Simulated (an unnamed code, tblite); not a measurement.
Cost and result up the ladder for AlH2(nPr) (C₃H₉Al) (13 atoms). The state is a singlet with charge 0. Geometry: r2SCAN-D4/def2-SVP.

```xyz
13

Al   -1.076    0.369    2.121
H    -0.223    0.307    3.467
H    -2.428    1.215    2.111
C    -0.440   -0.516    0.483
C     0.382    0.419   -0.431
C     0.874   -0.264   -1.705
H    -1.301   -0.907   -0.092
H     0.178   -1.397    0.742
H     1.256    0.817    0.120
H    -0.221    1.304   -0.710
H     0.026   -0.637   -2.303
H     1.459    0.422   -2.339
H     1.513   -1.130   -1.465
```

The unnamed code on 4 threads of Intel Xeon Platinum 8259CL on a shared host; xTB runs through tblite. Times are rough, summed over both states, and most runs start from the orbitals of an earlier one. PBE0-D4/def2-TZVP serves as the yardstick here, not as an exact answer. The other state is a triplet.

The xTB rows come from tblite.

Run but left out: PBE-D4/def2-TZVP (triplet: an occupied level 0.15 eV above an empty one).

xTB has no spin-polarisation term.

| level | functions | wall time | vertical triplet (eV) | difference from PBE0-D4/def2-TZVP (eV) |
| --- | --- | --- | --- | --- |
| GFN1-xTB | 39 | – | 5.79 | 1.34 |
| GFN2-xTB | 30 | – | 7.43 | 2.98 |
| PBE0-D4/def2-TZVP | 184 | 6.6 s | 4.45 | 0.00 |
| r2SCAN-D4/def2-TZVP | 184 | 7 s | 4.22 | -0.23 |
